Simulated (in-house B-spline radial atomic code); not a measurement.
Checks on a self-consistent run for Lr IV (Lr3+), [Xe] 4f14 (5d3/2)4 (5d5/2)5 5f14 6s2 6p6 (9p3/2)1. Computed with a radial B-spline atomic code at the basis-set limit: Dirac-Hartree-Fock, average of the jj configuration, Fermi nucleus of rms radius 5.94651 fm.

| orbital | q | ε (Eh) | <1/r> | <r²> | small-component weight |
| --- | --- | --- | --- | --- | --- |
| 1s1/2 | 2 | -5667.98486 | 152.528 | 0.000187019 | 0.16672 |
| 2s1/2 | 2 | -1116.49448 | 39.6949 | 0.002698 | 0.040277 |
| 2p1/2 | 2 | -1080.53497 | 39.7627 | 0.00180529 | 0.040566 |
| 2p3/2 | 4 | -829.29704 | 25.9994 | 0.00295568 | 0.032467 |
| 3s1/2 | 2 | -296.39248 | 14.2071 | 0.0175707 | 0.014049 |
| 3p1/2 | 2 | -279.82086 | 14.1327 | 0.0155897 | 0.014039 |
| 3p3/2 | 4 | -219.74726 | 10.4853 | 0.0215599 | 0.011667 |
| 3d3/2 | 4 | -194.31470 | 10.3668 | 0.0159861 | 0.011522 |
| 3d5/2 | 6 | -183.11633 | 9.72765 | 0.0175409 | 0.010972 |
| 4s1/2 | 2 | -83.34637 | 6.07306 | 0.0797327 | 0.005295 |
| 4p1/2 | 2 | -75.54528 | 5.96874 | 0.0784033 | 0.0052018 |
| 4p3/2 | 4 | -58.83598 | 4.754 | 0.1028 | 0.0043423 |
| 4d3/2 | 4 | -46.64353 | 4.57556 | 0.0994924 | 0.0041062 |
| 4d5/2 | 6 | -43.69867 | 4.34551 | 0.107114 | 0.0038935 |
| 4f5/2 | 6 | -27.65805 | 4.10951 | 0.0950505 | 0.0035354 |
| 4f7/2 | 8 | -26.83251 | 4.02535 | 0.0983575 | 0.0034505 |
| 5s1/2 | 2 | -21.39505 | 2.74196 | 0.324934 | 0.0018343 |
| 5p1/2 | 2 | -18.06679 | 2.62939 | 0.344895 | 0.0017285 |
| 5p3/2 | 4 | -13.59320 | 2.17353 | 0.449781 | 0.0014046 |
| 5d3/2 | 4 | -8.70097 | 1.95339 | 0.537291 | 0.001175 |
| 5d5/2 | 5 | -8.02116 | 1.86562 | 0.579976 | 0.0011046 |
| 5f5/2 | 6 | -2.36346 | 1.41962 | 1.00507 | 0.00067728 |
| 5f7/2 | 8 | -2.20799 | 1.37172 | 1.07974 | 0.00063786 |
| 6s1/2 | 2 | -4.53609 | 1.16038 | 1.53205 | 0.0004673 |
| 6p1/2 | 2 | -3.38698 | 1.06096 | 1.80618 | 0.00040156 |
| 6p3/2 | 4 | -2.56467 | 0.860511 | 2.52789 | 0.00028182 |
| 9p3/2 | 1 | -0.29234 | 0.130442 | 114.153 | 1.2705e-05 |

Electron-electron repulsion V_ee = 13095.1395 hartree.

Problem. What total energy follows from the eigenvalues?

Solution. The eigenvalues count the repulsion twice, so E = Σqε - V_ee = -24603.539 - 13095.139 = -37698.678 hartree; the run printed -37698.678.

Problem. Does the Dirac virial theorem hold?

Solution. For a point nucleus E = -2c²Σq·w, with w the small-component weight. Here Σq·w = 1.0017 and c = 137.0360, so the ratio E/(-2c²Σq·w) is 1.002008; the finite nucleus accounts for the departure from 1.

Problem. What diamagnetic shielding (Lamb formula) and susceptibility (Langevin formula) do the radii give?

Solution. σ = (α²/3)Σq<1/r> = 974.843/(3·137.036²) = 17304 ppm, and χ = -0.79199×10⁻⁶·Σq<r²> = -124.6×10⁻⁶ cm³/mol with Σq<r²> = 157.26 bohr². Both are non-relativistic formulas without the paramagnetism of open shells; for so heavy an element the full relativistic shielding is larger by tens of per cent and can be twice as large.

Time and hardware: the calculation behind this took 3.3 s of wall time on one thread (processor not recorded).
